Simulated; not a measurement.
`C=C(Br)CO` → `[CH2]` (triplet) + `C=C(O)Br` at 600 K and 1 bar (formal loss of a carbene).

Computed with an electronic-structure code on PBE0-D4/def2-TZVP structures; ΔE is electronic, products minus reactants. CCSD(T)/CBS adds triple-zeta CCSD(T) − MP2 to the extrapolated MP2 energy (def2 sets, frozen cores). This one scheme is used for every species. Triplets are unrestricted, without spin–orbit coupling. For Br outer-core shells are correlated without core-valence functions, which leaves a few kJ/mol of doubt a bond. Scalar relativity is left out up to krypton. Each species was taken in one conformer, which may not be the lowest.

```tsv
species	CCSD(T)/CBS energy (Eh)	H − E (kJ/mol)	S (J/(mol·K))
`C=C(Br)CO`	-2765.62776	253.0	411.3
`[CH2]` (triplet)	-39.09499	66.5	220.8
`C=C(O)Br`	-2726.36773	164.6	360.2
```

H − E and S are ideal-gas, rigid-rotor, harmonic terms from PBE0-D4/def2-TZVP, for one conformer and one mirror image of each species, with the whole ground term of open shells counted as degenerate. 1 Eh = 2625.50 kJ/mol, R = 8.31446 J/(mol·K).

Problem. By hand: ΔE, ΔH, ΔS and ΔG.

Solution. ΔE = (-39.09499) + (-2726.36773) − (-2765.62776) = 0.16504 Eh = 433.3 kJ/mol. Δ(H − E) = 66.5 + 164.6 − 253.0 = -21.9, so ΔH = 411.4 kJ/mol. ΔS = 220.8 + 360.2 − 411.3 = 169.7 J/(mol·K). ΔG = 411.4 − 600 × (169.7)/1000 = 309.6 kJ/mol.

Problem. By hand: the equilibrium constant, and the temperature at which ΔG would vanish if ΔH and ΔS stayed fixed.

Solution. log₁₀ K = −ΔG/(RT ln 10) = -27.0. ΔG = 0 at ΔH/ΔS = 2424 K.

The number of gas molecules changes by +1, which sets the sign of ΔS. A doubt of 5 kJ/mol in ΔE shifts log₁₀ K by 0.4 here. Other conformers and mirror images would add mixing entropy, several J/(mol·K) or more a flexible species. A triplet takes part, so the spin changes. These are equilibria of isolated gas molecules and say nothing of rates. Largest T1 diagnostic: 0.011 (customary marks: 0.02 for closed shells, 0.045 for open ones).

Wall times of runs on species here (3 to 10 atoms): PBE0-D4/def2-TZVP relaxation (3 runs), 2.4 to 36 s each; PBE0-D4/def2-TZVP vibrational analysis (3 runs), 1.9 s to 2.7 min each. They ran on 2 to 4 threads of AMD EPYC 7R13 or Arm Neoverse V2. The hosts were shared, so the times are rough. The program was a development build.
